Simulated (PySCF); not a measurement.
A PySCF script (with the pyscf-properties extension) for the NMR shieldings of `C[CH2][Ge@]([CH3])([NH2])[NH]C`, C$_{4}$H$_{14}$GeN$_{2}$, on a GFN2-xTB geometry:

```python
import basis_set_exchange as bse
import numpy as np
from pyscf import gto, dft
from pyscf.prop import nmr

atoms = """
C    -1.964514   -1.376903    0.220327
C    -1.415242   -0.557879   -0.937934
Ge    0.130555    0.631665   -0.428083
C    -0.197644    1.632249    1.271614
N     0.451000    1.691906   -1.891653
N     1.769839   -0.177341   -0.242303
C     2.046937   -1.185303    0.763636
H    -2.343693   -0.724863    1.004607
H    -2.779347   -2.019897   -0.111495
H    -1.186900   -2.006038    0.649845
H    -2.205213    0.063283   -1.358584
H    -1.077764   -1.220426   -1.735434
H    -1.107120    2.221707    1.197976
H     0.633591    2.303050    1.467081
H    -0.298190    0.958744    2.115375
H    -0.305936    2.303020   -2.162135
H     1.288776    2.252471   -1.819306
H     2.170260   -0.448767   -1.130792
H     1.675935   -2.183173    0.500531
H     3.125181   -1.256692    0.926267
H     1.580569   -0.883871    1.699987
"""
names = dict.fromkeys(["C", "Ge", "N", "H"], "pcSseg-1")
basis = {el: gto.basis.parse(bse.get_basis(n, elements=[el], fmt="nwchem")) for el, n in names.items()}
mol = gto.M(atom=atoms, basis=basis, charge=0, verbose=0)
mf = dft.RKS(mol, xc="PBE0")
mf.grids.level = 2
mf.grids.alignment = dft.numint.BLKSIZE   # the property module wants whole blocks of grid points
mf.conv_tol = 1e-9
mf.kernel()

calc = nmr.RKS(mf)   # GIAO
C = mf.mo_coeff
Co = C[:, mf.mo_occ > 0]
resp = mf.gen_response(singlet=True, hermi=2)
def vind(x):   # induced exchange potential for any number of trial vectors
    d = np.einsum("pi,xij,qj->xpq", C, 2 * x.reshape(-1, C.shape[1], Co.shape[1]), Co, optimize=True)
    return np.einsum("xpq,pi,qj->xij", resp(d - d.transpose(0, 2, 1)), C, Co, optimize=True).ravel()
mo1, _ = nmr.rhf.solve_mo1(calc, with_cphf=vind)
sigma = calc.kernel(mo1)
for i, s in enumerate(sigma):   # ppm
    print("%2d %-2s %9.2f" % (i, mol.atom_pure_symbol(i), np.trace(s) / 3))
```

Task: Give the expected output.

Result: 
```
 0 C     175.11
 1 C     168.47
 2 Ge   1264.42
 3 C     187.96
 4 N     252.91
 5 N     237.74
 6 C     152.99
 7 H      30.65
 8 H      30.25
 9 H      30.58
10 H      30.84
11 H      30.65
12 H      31.73
13 H      31.59
14 H      30.94
15 H      32.18
16 H      31.92
17 H      31.89
18 H      28.65
19 H      28.70
20 H      29.10
```

These numbers come from an equivalent density-fitted implementation of the same equations, which agrees with the script to about 0.01 ppm for H and up to a few tenths of a ppm for heavy atoms, so last digits may differ.

Relativistic effects, spin–orbit coupling among them, are left out; they matter for Ge and for the light atoms bonded to it.

Size and cost of the density-fitted run: 213 basis functions, 81 s wall time on 1 thread of an Arm Neoverse N1, shared host; peak memory 0.96 GiB.
